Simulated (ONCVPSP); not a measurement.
# How hard is this uranium ONCV potential?

| Quantity | Value |
| --- | --- |
| Element | uranium |
| Generator | ONCVPSP 4.0.1 |
| Type | optimised norm-conserving Vanderbilt (ONCV) |
| Functional | PBE |
| Relativity | fully relativistic |
| Frozen core | [Xe] 4f14 5d10 |
| Valence charge | 14 |
| Reference configuration | 5f3 6s2 6p6 6d1 7s1.75 7p0.25 |
| Partial waves | 6s+7s: rc 2.70 bohr, ncon 4, nbas 7, qcut 3.3 1/bohr, 2 projectors; 6p+7p: rc 2.85 bohr, ncon 4, nbas 7, qcut 5.6 1/bohr, 3 projectors, debl 2.9 Ha; 6d: rc 4.00 bohr, ncon 4, nbas 9, qcut 3.4 1/bohr, 3 projectors, debl 1.7 Ha; 5f: rc 1.35 bohr, ncon 4, nbas 8, qcut 8.9 1/bohr, 2 projectors, debl 2.2 Ha |
| Local potential | polynomial inside 1.20 bohr (lpopt 5, dvloc0 3 Ha) |
| Core correction | Teter function, fcfact 5.5, rcfact 1.15 |

Open shells are filled in proportion to 2j + 1.

Q: For each optimised wave give the share of its norm inside rc, the residual kinetic energy above qcut (Ha) and the cutoffs (Ha) for errors of 10, 1, 0.1 and 0.01 mHa per electron.

A:

| wave | norm inside rc | residual KE | 10 mHa | 1 mHa | 0.1 mHa | 0.01 mHa |
| --- | --- | --- | --- | --- | --- | --- |
| 6s | 0.985 | 1.6e-04 | 2.3 | 3.1 | 8.5 | 17.2 |
| 7s | 0.140 | 6.7e-04 | 2.1 | 4.7 | 17.5 | 23.2 |
| 6p j=3/2 | 0.922 | 4.8e-08 | 3.3 | 7.3 | 10.1 | 11.8 |
| 7p j=3/2 | 0.034 | 1.0e-08 | 2.2 | 3.7 | 8.6 | 11.1 |
| p projector 3 j=3/2 | 0.184 | 3.2e-05 | 8.7 | 12.6 | 14.8 | 18.9 |
| 6p j=1/2 | 0.970 | 2.6e-08 | 4.6 | 6.0 | 7.1 | 8.4 |
| 7p j=1/2 | 0.061 | 2.4e-08 | 3.2 | 4.7 | 6.0 | 10.8 |
| p projector 3 j=1/2 | 0.195 | 4.4e-05 | 6.0 | 12.1 | 14.9 | 20.3 |
| 6d j=5/2 | 0.735 | 2.8e-06 | 2.9 | 3.9 | 4.8 | 5.6 |
| d projector 2 j=5/2 | 0.254 | 4.2e-04 | 4.1 | 5.3 | 9.5 | 22.2 |
| d projector 3 j=5/2 | 0.198 | 1.0e-03 | 5.2 | 5.8 | 10.6 | 19.0 |
| 6d j=3/2 | 0.786 | 4.6e-06 | 3.1 | 4.0 | 4.9 | 5.7 |
| d projector 2 j=3/2 | 0.255 | 5.7e-04 | 4.2 | 5.5 | 11.2 | 23.0 |
| d projector 3 j=3/2 | 0.202 | 2.4e-03 | 5.3 | 6.0 | 13.7 | 26.0 |
| 5f j=7/2 | 0.498 | 2.9e-03 | 35.1 | 61.0 | 141.9 | 178.5 |
| f projector 2 j=7/2 | 0.075 | 2.3e-03 | 34.1 | 42.6 | 74.4 | 144.0 |
| 5f j=5/2 | 0.524 | 3.4e-03 | 35.6 | 72.4 | 143.6 | 183.5 |
| f projector 2 j=5/2 | 0.073 | 2.5e-03 | 34.5 | 43.1 | 84.8 | 145.7 |

The occupied waves need 72 Ha and 144 Ha for 1 and 0.1 mHa. Note: ghosts flagged at negative energy: s at -102.8 eV; GHOST(+) flagged for p3/2 at 71.5 eV, p1/2 at 110.1 eV, d5/2 at 144.6 eV, d3/2 at 321.6 eV. A true bound ghost makes a file unfit for plane-wave use.

The ONCVPSP run behind this needed 15 s (wall time) on one thread (processor not recorded).
